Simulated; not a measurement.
Values are calculated unless marked as measured or tabulated.
Species: Lr14+. Configuration: [Hg] 5f8 6p1.

Code: a radial shooting solver on a logarithmic mesh with Libxc functionals. Model: scalar-relativistic Kohn-Sham, SCAN, spin-polarised, spherical densities, finite nucleus; open shells are filled with parallel spins first (spin-orbit coupling, left out, can overturn this in heavy ions); meta-GGA in the generalised Kohn-Sham scheme; Fermi nuclear charge, rms radius 5.95 fm (estimated from 0.836 A^(1/3) + 0.57 fm).

Energy parts (eV):
| part | energy |
|---|---|
| total | -1018744.67 |
| kinetic | 1266910.15 |
| electron-nucleus | -2618211.53 |
| Hartree | 348142.63 |
| exchange-correlation | -15585.93 |

Orbitals (lengths in bohr, moments of r in powers of bohr; <r^-3> diverges for s and p1/2; r(max) is where P^2 peaks):
orbital  occ.  eigenvalue (eV)    r(max)  <r^-3>
1s up       1        -154174.9  0.006490       -
1s down     1        -154174.8  0.006490       -
2s up       1        -30428.16   0.04012       -
2s down     1        -30427.99   0.04012       -
2p up       3        -24152.24   0.03565   78180
2p down     3        -24152.05   0.03565   78180
3s up       1        -8169.740    0.1146       -
3s down     1        -8168.536    0.1146       -
3p up       3        -6465.889    0.1204   19860
3p down     3        -6464.463    0.1204   19870
3d up       5        -5237.320   0.09928    1954
3d down     5        -5235.971   0.09927    1954
4s up       1        -2419.028    0.2542       -
4s down     1        -2418.019    0.2543       -
4p up       3        -1863.533    0.2772    5552
4p down     3        -1862.667    0.2773    5549
4d up       5        -1392.944    0.2797   509.6
4d down     5        -1391.830    0.2798   509.5
4f up       7        -928.4667    0.2384   118.3
4f down     7        -926.6895    0.2385   118.3
5s up       1        -771.1627    0.5138       -
5s down     1        -766.0557    0.5130       -
5p up       3        -590.6179    0.5776    1485
5p down     3        -584.3986    0.5760    1498
5d up       5        -423.2081    0.6364   121.1
5d down     5        -416.2785    0.6342   122.0
6s up       1        -306.9022     1.016       -
6s down     1        -300.8629     1.012       -
5f up       7        -263.5915    0.7191   20.70
5f down     1        -256.2140    0.7167   20.80
6p up       1        -249.9000     1.162   395.0

The highest occupied level is 6p up at -249.90 eV. Summed over all electrons, <r^2> = 21.82 bohr^2, which gives a Langevin (diamagnetic) susceptibility term of -17.3 x 10^-6 cm^3/mol. The spin density at the nucleus is -165.8 e/bohr^3 (1s -4.1, 2s -12.6, 3s -52.7, 4s 72.8, 5s -194.6, 6s 25.4). For comparison, the ionisation energy in NIST's Atomic Spectra Database is 290 eV (theoretical). In exact Kohn-Sham theory the highest level is minus the ionisation energy, but local and semilocal functionals leave it too shallow, through self-interaction and a potential that decays too fast; potentials with the right tail come closer. Spin moment in Bohr magnetons: 7. The density falls to 0.001 e/bohr^3 at r = 2.23 bohr.

Empty levels of this run are not shown, since the potential may be unsettled where no density lies.

Time and hardware: the calculation behind this needed 0.36 s of wall time on one thread (processor not recorded).
